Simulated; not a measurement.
Reactions of C₃H₅ClO, SMILES `CC(O)=CCl`.

Isolated molecules relaxed with PBE0-D4/def2-TZVP; ΔE leaves out vibrations. CCSD(T)/CBS adds triple-zeta CCSD(T) − MP2 to the extrapolated MP2 energy (def2 sets, frozen cores). This one scheme is used for every species. Double bonds are as drawn, so ΔE can hold a change between cis and trans. Triplets are unrestricted, without spin–orbit coupling. Elements past krypton have def2 core potentials. For Br, In outer-core shells are correlated without core-valence functions, which leaves a few kJ/mol of doubt a bond. Scalar relativity is left out up to krypton. One conformer a species, not always the lowest.

Task: Order these by ΔE at CCSD(T)/CBS, lowest first. (Best estimate.)
A. `C/C(O)=C/Cl` → `OC/C=C/Cl`
B. `C/C(O)=C/Cl` → `[CH2]` (triplet) + `O/C=C\Cl`
C. `C/C(O)=C/Cl` + H₂ → `C=C(C)O` + HCl
D. `C/C(O)=C/Cl` + H₂ → `O/C=C\Cl` + CH₄
E. `C/C(O)=C/Cl` → `CO/C=C/Cl`
F. `C/C(O)=C/Cl` + H₂O → `OC(O)=CCl` + CH₄
G. `C/C(O)=C/Cl` + CH₄ → `CC(C)=CCl` + H₂O
H. `C/C(O)=C/Cl` + `[OH][InH][Br]` → `C[O][InH][Br]` + `O/C=C\Cl`

Result: C (-70.4 kJ/mol), D (-43.7 kJ/mol), G (-13.4 kJ/mol), F (+31.2 kJ/mol), A (+46.8 kJ/mol), H (+78.3 kJ/mol), E (+89.7 kJ/mol), B (+459.5 kJ/mol).

Largest T1 diagnostic: 0.014, for `C[O][InH][Br]`.

Wall-clock times of runs on species here (2 to 12 atoms): PBE0-D4/def2-TZVP relaxation (14 runs), 0.15 to 31 s each; PBE0-D4/def2-TZVP vibrational analysis (11 runs), 0.15 s to 2.1 min each. They ran on 2 to 4 threads of various AMD EPYC, Arm Neoverse and Intel Xeon processors (where recorded). Some hosts were shared, and the program was a development build.
